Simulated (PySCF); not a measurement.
PySCF job for C₄H₃N₂, SMILES [c]1cncnc1, multiplicity 2, M06-2X/def2-TZVP. Geometry optimised at PBE-D3(BJ)/def2-SVP. The isomer is the one that the SMILES or the coordinates give; other isomers of the formula were not compared.

```python
import numpy as np
from pyscf import gto, scf, dft, lo
from pyscf.data import radii
from pyscf.prop.polarizability import uks as pol

mol = gto.M(
    atom='''
    C    -0.00000000    0.00000001    1.37529101
    C     0.00000000    1.21010339    0.69673604
    N     0.00000000    1.20399095   -0.65610088
    C     0.00000000   -0.00000001   -1.24616519
    N    -0.00000000   -1.20399096   -0.65610086
    C    -0.00000000   -1.21010338    0.69673606
    H    -0.00000001    2.19252631    1.20099599
    H    -0.00000000   -0.00000003   -2.35216736
    H     0.00000001   -2.19252628    1.20099602
    ''',
    basis='def2-TZVP',
    charge=0,
    spin=1,
    max_memory=1600,
    verbose=4,
)
mf = dft.UKS(mol, xc='m06-2x').density_fit(auxbasis='def2-universal-jkfit')
mf.grids.level = 4
mf.conv_tol = 1e-10
mf.max_cycle = 100
mf.kernel()
fine, coarse = mf.grids, dft.Grids(mol).set(level=1).build(with_non0tab=True)
for _ in range(3):  # follow internal instabilities
    mf.grids = coarse
    mo, _, stable, _ = mf.stability(return_status=True, nroots=4)
    mf.grids = fine
    if stable:
        break
    mf.kernel(mf.make_rdm1(mo, mf.mo_occ))
mf.analyze()

# [left out here: the lines that compute and print the populations, bond orders and multipoles]
```

Log of the run:

```
[...]
spin_pop of  5 C 4f-1     -0.00001
spin_pop of  5 C 4f+0      0.00000
spin_pop of  5 C 4f+1     -0.00000
spin_pop of  5 C 4f+2      0.00002
spin_pop of  5 C 4f+3      0.00000
spin_pop of  6 H 1s        0.00856
spin_pop of  6 H 2s        0.00016
spin_pop of  6 H 3s        0.00001
spin_pop of  6 H 2px      -0.00001
spin_pop of  6 H 2py       0.00000
spin_pop of  6 H 2pz       0.00005
spin_pop of  7 H 1s        0.00629
spin_pop of  7 H 2s        0.00005
spin_pop of  7 H 3s        0.00001
spin_pop of  7 H 2px      -0.00001
spin_pop of  7 H 2py      -0.00001
spin_pop of  7 H 2pz       0.00001
spin_pop of  8 H 1s        0.00856
spin_pop of  8 H 2s        0.00016
spin_pop of  8 H 3s        0.00001
spin_pop of  8 H 2px      -0.00001
spin_pop of  8 H 2py       0.00000
spin_pop of  8 H 2pz       0.00005
 ** Mulliken Spin Density (per atom)  **
spin density of  0 C =      1.00169
spin density of  1 C =     -0.06488
spin density of  2 N =      0.07494
spin density of  3 C =     -0.04568
spin density of  4 N =      0.07494
spin density of  5 C =     -0.06488
spin density of  6 H =      0.00877
spin density of  7 H =      0.00634
spin density of  8 H =      0.00877
 ** Mulliken pop alpha/beta on meta-lowdin orthogonal AOs **
 ** Mulliken pop       alpha | beta **
pop of  0 C 1s        0.99998 | 0.99997
pop of  0 C 2s        0.62821 | 0.46845
pop of  0 C 3s        0.00502 | 0.00166
pop of  0 C 4s        0.00014 | 0.00017
pop of  0 C 5s        0.00007 | 0.00006
pop of  0 C 2px       0.53351 | 0.44472
pop of  0 C 2py       0.52166 | 0.50514
pop of  0 C 2pz       0.82600 | 0.09557
pop of  0 C 3px       0.00059 | 0.00084
pop of  0 C 3py       0.00380 | 0.00347
pop of  0 C 3pz       0.00401 | 0.00127
pop of  0 C 4px       0.00001 | 0.00004
pop of  0 C 4py       0.00037 | 0.00042
pop of  0 C 4pz       0.00035 | 0.00012
pop of  0 C 3dxy      0.00010 | 0.00010
pop of  0 C 3dyz      0.00149 | 0.00164
pop of  0 C 3dz^2     0.00029 | 0.00038
pop of  0 C 3dxz      0.00065 | 0.00096
pop of  0 C 3dx2-y2    0.00105 | 0.00085
pop of  0 C 4dxy      0.00005 | 0.00004
pop of  0 C 4dyz      0.00013 | 0.00013
pop of  0 C 4dz^2     0.00011 | 0.00018
pop of  0 C 4dxz      0.00002 | 0.00002
pop of  0 C 4dx2-y2    0.00014 | 0.00016
pop of  0 C 4f-3      0.00031 | 0.00031
pop of  0 C 4f-2      0.00000 | 0.00000
pop of  0 C 4f-1      0.00011 | 0.00014
pop of  0 C 4f+0      0.00012 | 0.00004
pop of  0 C 4f+1      0.00002 | 0.00002
pop of  0 C 4f+2      0.00053 | 0.00033
pop of  0 C 4f+3      0.00014 | 0.00009
pop of  1 C 1s        0.99998 | 0.99998
pop of  1 C 2s        0.49056 | 0.49411
pop of  1 C 3s        0.00276 | 0.00255
pop of  1 C 4s        0.00051 | 0.00046
pop of  1 C 5s        0.00008 | 0.00008
pop of  1 C 2px       0.43600 | 0.48144
pop of  1 C 2py       0.54325 | 0.54895
pop of  1 C 2pz       0.46569 | 0.47878
pop of  1 C 3px       0.00039 | 0.00052
pop of  1 C 3py       0.00329 | 0.00268
pop of  1 C 3pz       0.00572 | 0.00432
pop of  1 C 4px       0.00003 | 0.00003
pop of  1 C 4py       0.00037 | 0.00033
pop of  1 C 4pz       0.00051 | 0.00037
pop of  1 C 3dxy      0.00049 | 0.00045
pop of  1 C 3dyz      0.00154 | 0.00175
pop of  1 C 3dz^2     0.00107 | 0.00076
pop of  1 C 3dxz      0.00100 | 0.00092
pop of  1 C 3dx2-y2    0.00122 | 0.00099
pop of  1 C 4dxy      0.00002 | 0.00002
pop of  1 C 4dyz      0.00028 | 0.00024
pop of  1 C 4dz^2     0.00018 | 0.00014
pop of  1 C 4dxz      0.00000 | 0.00000
pop of  1 C 4dx2-y2    0.00007 | 0.00007
pop of  1 C 4f-3      0.00034 | 0.00031
pop of  1 C 4f-2      0.00001 | 0.00001
pop of  1 C 4f-1      0.00009 | 0.00010
pop of  1 C 4f+0      0.00037 | 0.00037
pop of  1 C 4f+1      0.00007 | 0.00007
pop of  1 C 4f+2      0.00036 | 0.00034
pop of  1 C 4f+3      0.00007 | 0.00007
pop of  2 N 1s        0.99998 | 0.99998
pop of  2 N 2s        0.70296 | 0.70327
pop of  2 N 3s        0.00492 | 0.00496
pop of  2 N 4s        0.00022 | 0.00022
pop of  2 N 5s        0.00002 | 0.00002
pop of  2 N 2px       0.57051 | 0.55012
pop of  2 N 2py       0.73781 | 0.73187
pop of  2 N 2pz       0.63479 | 0.58605
pop of  2 N 3px       0.00098 | 0.00093
pop of  2 N 3py       0.00408 | 0.00412
pop of  2 N 3pz       0.00342 | 0.00326
pop of  2 N 4px       0.00004 | 0.00003
pop of  2 N 4py       0.00020 | 0.00016
pop of  2 N 4pz       0.00011 | 0.00012
pop of  2 N 3dxy      0.00110 | 0.00110
pop of  2 N 3dyz      0.00089 | 0.00095
pop of  2 N 3dz^2     0.00167 | 0.00159
pop of  2 N 3dxz      0.00050 | 0.00053
pop of  2 N 3dx2-y2    0.00196 | 0.00196
pop of  2 N 4dxy      0.00003 | 0.00003
pop of  2 N 4dyz      0.00008 | 0.00008
pop of  2 N 4dz^2     0.00011 | 0.00011
pop of  2 N 4dxz      0.00003 | 0.00003
pop of  2 N 4dx2-y2    0.00013 | 0.00013
pop of  2 N 4f-3      0.00009 | 0.00009
pop of  2 N 4f-2      0.00003 | 0.00003
pop of  2 N 4f-1      0.00010 | 0.00009
pop of  2 N 4f+0      0.00039 | 0.00036
pop of  2 N 4f+1      0.00004 | 0.00004
pop of  2 N 4f+2      0.00014 | 0.00014
pop of  2 N 4f+3      0.00002 | 0.00002
pop of  3 C 1s        0.99998 | 0.99998
pop of  3 C 2s        0.48455 | 0.48563
pop of  3 C 3s        0.00303 | 0.00299
pop of  3 C 4s        0.00064 | 0.00066
pop of  3 C 5s        0.00010 | 0.00011
pop of  3 C 2px       0.43917 | 0.47725
pop of  3 C 2py       0.43836 | 0.44163
pop of  3 C 2pz       0.53369 | 0.53660
pop of  3 C 3px       0.00057 | 0.00075
pop of  3 C 3py       0.00859 | 0.00883
pop of  3 C 3pz       0.00228 | 0.00222
pop of  3 C 4px       0.00004 | 0.00004
pop of  3 C 4py       0.00053 | 0.00058
pop of  3 C 4pz       0.00039 | 0.00041
pop of  3 C 3dxy      0.00131 | 0.00125
pop of  3 C 3dyz      0.00205 | 0.00209
pop of  3 C 3dz^2     0.00154 | 0.00156
pop of  3 C 3dxz      0.00079 | 0.00075
pop of  3 C 3dx2-y2    0.00083 | 0.00078
pop of  3 C 4dxy      0.00000 | 0.00000
pop of  3 C 4dyz      0.00005 | 0.00004
pop of  3 C 4dz^2     0.00026 | 0.00024
pop of  3 C 4dxz      0.00003 | 0.00004
pop of  3 C 4dx2-y2    0.00024 | 0.00025
pop of  3 C 4f-3      0.00031 | 0.00031
pop of  3 C 4f-2      0.00001 | 0.00001
pop of  3 C 4f-1      0.00007 | 0.00007
pop of  3 C 4f+0      0.00040 | 0.00040
pop of  3 C 4f+1      0.00004 | 0.00004
pop of  3 C 4f+2      0.00039 | 0.00038
pop of  3 C 4f+3      0.00015 | 0.00016
pop of  4 N 1s        0.99998 | 0.99998
pop of  4 N 2s        0.70296 | 0.70327
pop of  4 N 3s        0.00492 | 0.00496
pop of  4 N 4s        0.00022 | 0.00022
pop of  4 N 5s        0.00002 | 0.00002
pop of  4 N 2px       0.57051 | 0.55012
pop of  4 N 2py       0.73781 | 0.73187
pop of  4 N 2pz       0.63479 | 0.58605
pop of  4 N 3px       0.00098 | 0.00093
pop of  4 N 3py       0.00408 | 0.00412
pop of  4 N 3pz       0.00342 | 0.00326
pop of  4 N 4px       0.00004 | 0.00003
pop of  4 N 4py       0.00020 | 0.00016
pop of  4 N 4pz       0.00011 | 0.00012
pop of  4 N 3dxy      0.00110 | 0.00110
pop of  4 N 3dyz      0.00089 | 0.00095
pop of  4 N 3dz^2     0.00167 | 0.00159
pop of  4 N 3dxz      0.00050 | 0.00053
pop of  4 N 3dx2-y2    0.00196 | 0.00196
pop of  4 N 4dxy      0.00003 | 0.00003
pop of  4 N 4dyz      0.00008 | 0.00008
pop of  4 N 4dz^2     0.00011 | 0.00011
pop of  4 N 4dxz      0.00003 | 0.00003
pop of  4 N 4dx2-y2    0.00013 | 0.00013
pop of  4 N 4f-3      0.00009 | 0.00009
pop of  4 N 4f-2      0.00003 | 0.00003
pop of  4 N 4f-1      0.00010 | 0.00009
pop of  4 N 4f+0      0.00039 | 0.00036
pop of  4 N 4f+1      0.00004 | 0.00004
pop of  4 N 4f+2      0.00014 | 0.00014
pop of  4 N 4f+3      0.00002 | 0.00002
pop of  5 C 1s        0.99998 | 0.99998
pop of  5 C 2s        0.49056 | 0.49411
pop of  5 C 3s        0.00276 | 0.00255
pop of  5 C 4s        0.00051 | 0.00046
pop of  5 C 5s        0.00008 | 0.00008
pop of  5 C 2px       0.43600 | 0.48144
pop of  5 C 2py       0.54325 | 0.54895
pop of  5 C 2pz       0.46569 | 0.47878
pop of  5 C 3px       0.00039 | 0.00052
pop of  5 C 3py       0.00329 | 0.00268
pop of  5 C 3pz       0.00572 | 0.00432
pop of  5 C 4px       0.00003 | 0.00003
pop of  5 C 4py       0.00037 | 0.00033
pop of  5 C 4pz       0.00051 | 0.00037
pop of  5 C 3dxy      0.00049 | 0.00045
pop of  5 C 3dyz      0.00154 | 0.00175
pop of  5 C 3dz^2     0.00107 | 0.00076
pop of  5 C 3dxz      0.00100 | 0.00092
pop of  5 C 3dx2-y2    0.00122 | 0.00099
pop of  5 C 4dxy      0.00002 | 0.00002
pop of  5 C 4dyz      0.00028 | 0.00024
pop of  5 C 4dz^2     0.00018 | 0.00014
pop of  5 C 4dxz      0.00000 | 0.00000
pop of  5 C 4dx2-y2    0.00007 | 0.00007
pop of  5 C 4f-3      0.00034 | 0.00031
pop of  5 C 4f-2      0.00001 | 0.00001
pop of  5 C 4f-1      0.00009 | 0.00010
pop of  5 C 4f+0      0.00037 | 0.00037
pop of  5 C 4f+1      0.00007 | 0.00007
pop of  5 C 4f+2      0.00036 | 0.00034
pop of  5 C 4f+3      0.00007 | 0.00007
pop of  6 H 1s        0.42817 | 0.41961
pop of  6 H 2s        0.00337 | 0.00321
pop of  6 H 3s        0.00155 | 0.00154
pop of  6 H 2px       0.00001 | 0.00002
pop of  6 H 2py       0.00043 | 0.00043
pop of  6 H 2pz       0.00016 | 0.00011
pop of  7 H 1s        0.43017 | 0.42388
pop of  7 H 2s        0.00350 | 0.00345
pop of  7 H 3s        0.00156 | 0.00155
pop of  7 H 2px       0.00002 | 0.00003
pop of  7 H 2py       0.00015 | 0.00016
pop of  7 H 2pz       0.00052 | 0.00052
pop of  8 H 1s        0.42817 | 0.41961
pop of  8 H 2s        0.00337 | 0.00321
pop of  8 H 3s        0.00155 | 0.00154
pop of  8 H 2px       0.00001 | 0.00002
pop of  8 H 2py       0.00043 | 0.00043
pop of  8 H 2pz       0.00016 | 0.00011
In total            21.00000 | 20.00000
 [note: PySCF takes these on meta-Lowdin orbitals]
 ** Mulliken atomic charges   ( Nelec_alpha | Nelec_beta ) **
charge of  0C =     -0.05627  (     3.52898      2.52729 )
charge of  1C =      0.02250  (     2.95631      3.02119 )
charge of  2N =     -0.25977  (     3.66735      3.59241 )
charge of  3C =      0.11357  (     2.92037      2.96606 )
charge of  4N =     -0.25977  (     3.66735      3.59241 )
charge of  5C =      0.02250  (     2.95631      3.02119 )
charge of  6H =      0.14138  (     0.43370      0.42493 )
charge of  7H =      0.13448  (     0.43593      0.42959 )
charge of  8H =      0.14138  (     0.43370      0.42493 )
Dipole moment(X, Y, Z, Debye): -0.00000, -0.00000,  1.40528
Mulliken charges [-0.0354 -0.0256 -0.2263  0.056  -0.2263 -0.0256  0.1634  0.1564  0.1634] spin [ 1.0034 -0.0669  0.0773 -0.0495  0.0773 -0.0669  0.0092  0.0069  0.0092]
lowdin charges [-0.0101 -0.1944  0.1149 -0.2707  0.1149 -0.1944  0.1487  0.1424  0.1487] spin [ 0.8084  0.0474  0.0556 -0.0282  0.0556  0.0474  0.0051  0.0038  0.0051]
meta_lowdin charges [-0.0563  0.0225 -0.2598  0.1136 -0.2598  0.0225  0.1414  0.1345  0.1414] spin [ 1.0017 -0.0649  0.0749 -0.0457  0.0749 -0.0649  0.0088  0.0063  0.0088]
bond order C1-C2: Mayer 1.430, Wiberg (Lowdin) 1.696
bond order C1-N3: Mayer 0.048, Wiberg (Lowdin) 0.231
bond order C2-N3: Mayer 1.417, Wiberg (Lowdin) 1.742
bond order C1-C4: Mayer 0.081, Wiberg (Lowdin) 0.146
bond order C2-C4: Mayer 0.028, Wiberg (Lowdin) 0.307
bond order N3-C4: Mayer 1.459, Wiberg (Lowdin) 1.809
bond order C1-N5: Mayer 0.048, Wiberg (Lowdin) 0.231
bond order C2-N5: Mayer 0.083, Wiberg (Lowdin) 0.107
bond order N3-N5: Mayer -0.008, Wiberg (Lowdin) 0.150
bond order C4-N5: Mayer 1.459, Wiberg (Lowdin) 1.809
bond order C1-C6: Mayer 1.430, Wiberg (Lowdin) 1.696
bond order C2-C6: Mayer 0.034, Wiberg (Lowdin) 0.281
bond order N3-C6: Mayer 0.083, Wiberg (Lowdin) 0.107
bond order C4-C6: Mayer 0.028, Wiberg (Lowdin) 0.307
bond order N5-C6: Mayer 1.417, Wiberg (Lowdin) 1.742
bond order C2-H7: Mayer 0.966, Wiberg (Lowdin) 0.850
bond order C4-H8: Mayer 0.959, Wiberg (Lowdin) 0.860
bond order C6-H9: Mayer 0.966, Wiberg (Lowdin) 0.850
dipole / D [-0.     -0.      1.4053] traceless quadrupole (Buckingham) / D A [[-1.7104 -0.     -0.    ]
 [-0.     -1.0026  0.    ]
 [-0.      0.      2.7129]]
ESP charges [-0.4304  0.4966 -0.7419  0.76   -0.7419  0.4966  0.0751  0.0107  0.0751]
Isotropic polarizability 54.395839808
Polarizability anisotropy 32.3849496059
```

Self-consistency was reached.

Cost: about 1009 core-seconds on shared cores (a rough figure).
